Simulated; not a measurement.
The numbers below are computed, except where a source is named.
Question: Ionisation ladder of americium, from Am LXXXIX to Am XCV. Each ion is in the ground configuration listed by NIST, and IE = E(next ion) - E(this ion), with E = 0 for the bare nucleus. Level of theory: Dirac Kohn-Sham, BLYP, spin-unpolarised, spherical densities, finite nucleus; open shells fill j = l - 1/2 first; Fermi nuclear charge, rms radius 5.9048 fm (a radial shooting solver on a logarithmic mesh with Libxc functionals).

| species | configuration | IE, Delta-SCF (eV) | <r> HOMO (bohr) |
|---|---|---|---|
| Am LXXXIX | [He] 2s2 2p3 | 28518 | 0.0521 |
| Am XC | [He] 2s2 2p2 | ? | 0.0419 |
| Am XCI | [He] 2s2 2p1 | 34409 | 0.0417 |
| Am XCII | [He] 2s2 | 35211 | 0.0519 |
| Am XCIII | [He] 2s1 | ? | 0.0517 |
| Am XCIV | [He] | 140610 | 0.0130 |
| Am XCV | 1s1 | ? | 0.0129 |

Estimate the withheld Delta-SCF values.

Answer: Am XC: 33849 eV (NIST 33700); Am XCIII: 35628 eV (NIST 35549); Am XCV: 142304 eV (NIST 142154).

Beside tabulated values, note that spin-unpolarised runs miss the spin-polarisation part of the exchange energy of open shells.

Cost: 7 timed runs behind this took 0.02 to 0.04 s of wall time each (median 0.03 s), on one thread (processor not recorded).
